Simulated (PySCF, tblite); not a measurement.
Isomers of C6H10OSSi. Computed with GFN2-xTB (tblite): harmonic, unscaled wavenumbers at the GFN2-xTB geometry, gas phase. Errors from tens to a few hundred cm⁻¹ against measured bands are possible. Modes of hydrogen on silicon can be 10 to 20 % off. One conformer each.

Electronic energies: PBE0/pcSseg-1 single points on the GFN2-xTB geometries (PySCF, gas phase).

```
                    SMILES  electronic energy, lowest = 0 (kJ/mol)
  C[C@@]1(C=O)CC=C[SiH2]S1                                    65.8
 CC(=S)[C@@H]1OC=C[Si@H]1C                                   124.0
      C=C/C=C/[Si@H]1OCCS1                                     0.0
 C=C(C#C[SiH2]C)[S@@](C)=O                                   382.8
C=C[Si@@H]1C[C@](C)(C=O)S1                                    85.3
    C=C1[SiH2]SC(C)(C)C1=O                                    35.1
      CC1(C)S[SiH2]C=CC1=O                                    41.4
```

Question: How do GFN2-xTB zero-point energies change the relative energies?

Answer: 
| SMILES | ZPE (kJ/mol) | of it from modes above 1550 cm⁻¹ | electronic (kJ/mol) | with ZPE, lowest = 0 (kJ/mol) | lowest mode (cm⁻¹) | rings |
| --- | --- | --- | --- | --- | --- | --- |
| C=C/C=C/[Si@H]1OCCS1 | 377.6 | 196.4 | 0.0 | 0.0 | 31 | 1 |
| C=C1[SiH2]SC(C)(C)C1=O | 370.1 | 193.7 | 35.1 | 27.6 | 40 | 1 |
| CC1(C)S[SiH2]C=CC1=O | 370.9 | 192.9 | 41.4 | 34.6 | 58 | 1 |
| C[C@@]1(C=O)CC=C[SiH2]S1 | 370.3 | 190.6 | 65.8 | 58.5 | 34 | 1 |
| C=C[Si@@H]1C[C@](C)(C=O)S1 | 372.7 | 196.0 | 85.3 | 80.3 | 58 | 1 |
| CC(=S)[C@@H]1OC=C[Si@H]1C | 372.7 | 186.1 | 124.0 | 119.0 | 49 | 1 |
| C=C(C#C[SiH2]C)[S@@](C)=O | 354.5 | 196.6 | 382.8 | 359.7 | 5i | 0 |

The zero-point energies span 23.1 kJ/mol, from `C=C(C#C[SiH2]C)[S@@](C)=O` to `C=C/C=C/[Si@H]1OCCS1`. Slightly imaginary modes are left out of the zero-point energy: `C=C(C#C[SiH2]C)[S@@](C)=O` 5.2i cm⁻¹. The order is unchanged.

Question: And how do the electronic energies of GFN2-xTB itself compare?

Answer: `C=C/C=C/[Si@H]1OCCS1` 0.0; `C=C1[SiH2]SC(C)(C)C1=O` 47.6; `CC1(C)S[SiH2]C=CC1=O` 57.7; `C[C@@]1(C=O)CC=C[SiH2]S1` 79.1; `C=C[Si@@H]1C[C@](C)(C=O)S1` 155.8; `CC(=S)[C@@H]1OC=C[Si@H]1C` 159.2; `C=C(C#C[SiH2]C)[S@@](C)=O` 347.5 kJ/mol, lowest = 0. Against the energies above, taken from the same isomer `C=C/C=C/[Si@H]1OCCS1`, the largest difference is 70.5 kJ/mol.

Question: What do entropy and thermal enthalpy add at 298.15 K and 1 bar (rigid rotor, harmonic oscillator, one conformer each)?

Answer: 
```
                    SMILES  point group  symmetry number  S (J/(mol K))  H − H(0) (kJ/mol)  ZPE + H − H(0) − TS (kJ/mol)
      C=C/C=C/[Si@H]1OCCS1           C1                1          439.1              31.09                         277.8
    C=C1[SiH2]SC(C)(C)C1=O           C1                1          429.7              31.70                         273.7
      CC1(C)S[SiH2]C=CC1=O           C1                1          422.0              31.12                         276.2
  C[C@@]1(C=O)CC=C[SiH2]S1           C1                1          425.8              30.92                         274.3
C=C[Si@@H]1C[C@](C)(C=O)S1           C1                1          434.8              32.26                         275.3
 CC(=S)[C@@H]1OC=C[Si@H]1C           C1                1          441.6              32.08                         273.1
```

Not tabulated: `C=C(C#C[SiH2]C)[S@@](C)=O` (lowest mode only 5i cm⁻¹).

Wall times with 19 atoms in the input: PBE0/pcSseg-1 NMR shielding in PySCF (7 runs), 44 s to 3 min each. They ran on one thread of various AMD EPYC, Arm Neoverse and Intel Xeon processors. Each time covers all that its run computed. The hosts were shared, so the times are rough.
